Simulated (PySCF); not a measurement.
## Computed structure and properties of [Yb(MeCN)]3+

System: [Yb(MeCN)]3+ (singlet in the valence; each metal's 4f electrons, 13 of them, lie in its core potential, out of spins and levels); start: template (C3v). Method: PySCF 2.14.0, RKS PBE0, Yb lcecp-1-SVP with ECP59, N def2-SVP, C def2-SVP, H def2-SVP; non-relativistic Hamiltonian with scalar-relativistic core potentials where named; density fitting; no spin-orbit coupling.

Input of the relaxation:

```python
mol = gto.M(atom='''
Yb     0.00001     0.00000    -0.72199
N     -0.00003    -0.00000     1.73551
C     -0.00005    -0.00000     2.89551
C     -0.00007    -0.00000     4.35551
H     -1.02775     0.00001     4.71879
H      0.51376    -0.89000     4.71882
H      0.51377     0.88999     4.71882''',
    basis={'Yb': 'lcecp-1-SVP', 'N': 'def2-SVP', 'C': 'def2-SVP', 'H': 'def2-SVP'},
    ecp={'Yb': 'lcecp-1-SVP'},
    charge=3, spin=0)
mf = dft.RKS(mol, xc='PBE0')
mf.grids.atom_grid = (50, 194)  # f atoms: unpruned, at least (60, 302)
mf = mf.density_fit()  # fitting sets: Yb AutoAux, N def2-universal-JKFIT, C def2-universal-JKFIT, H def2-universal-JKFIT
mf.conv_tol = 1e-08; mf.max_cycle = 55
mf.kernel(dm0)  # dm0: converged density of the start geometry
# quasi-Newton relaxation in Cartesian coordinates to a largest gradient under 0.00045 Eh/bohr, steps kept in the point group
```

Run from Python with OMP_NUM_THREADS=2; the lines above give its settings. Where DIIS fails, smearing, a level shift and second-order steps follow.
It took 17 s on 2 threads of Arm Neoverse V1, with other jobs on the host, from the converged density of the start.

Course of the relaxation:

```csv
step,energy above end (eV),largest force component within the symmetry (eV/Å)
0,0.9124,5.186
1,0.3990,2.742
2,0.0823,2.836
3,0.0145,0.678
4,0.0008,0.144
5,0.0000,0.023
6,0.0000,0.005
```

Relaxed geometry (C3v):

```xyz
7

Yb    0.0000    0.0000   -0.3870
N     0.0000    0.0000    1.6872
C    -0.0001    0.0000    2.8775
C    -0.0001    0.0000    4.2738
H    -1.0506    0.0000    4.6565
H     0.5252   -0.9098    4.6565
H     0.5252    0.9098    4.6565
```

```
      contact      Å
Yb1–N2 (MeCN)  2.074
```

On the finer grid (75, 302):

```
HOMO                                                          : -24.47 eV
LUMO                                                          : -18.84 eV
Dipole about the centre of mass                               : 6.92 D
Set of Mulliken populations of Yb1 outside the core potential : s 2.11, p 6.06, d 0.50, f 0.02
D3(BJ) dispersion energy (not in the energies)                : -0.143 eV
```

```
atom  Mulliken (e)  Löwdin (e)  spin (e)
 Yb1          2.31        2.19      0.00
  N2         -0.22       -0.13      0.00
  C3          0.18        0.43      0.00
  C4         -0.04       -0.02      0.00
  H5          0.26        0.18      0.00
  H6          0.26        0.18      0.00
  H7          0.26        0.18      0.00
```

The 4f levels lie in the core potential and are missing. Their spin isn't counted.

A rough frequency check found all modes real, so this is a minimum.

Taking off one MeCN (charge 0, singlet; the rest: singlet) in vacuum, both parts rigid, costs 8.11 eV; the small basis without counterpoise inflates it. Parting with an electron moved from the ligand to the metal can be far cheaper, even downhill.

Rigid scan of MeCN along the line from its metal:

distance to N2 (Å), energy (eV) and a bar:
```
     1.77      1.339 ##############################
     1.87      0.512 ###########
     1.97      0.110 ##
     2.07      0.000 
     2.17      0.083 ##
     2.27      0.291 #######
     2.47      0.905 ####################
```

One start shape was tried, so this needn't be the lowest isomer.

An lcecp potential fixes the number of 4f electrons, so in runs with it no electron can move into or out of that shell.
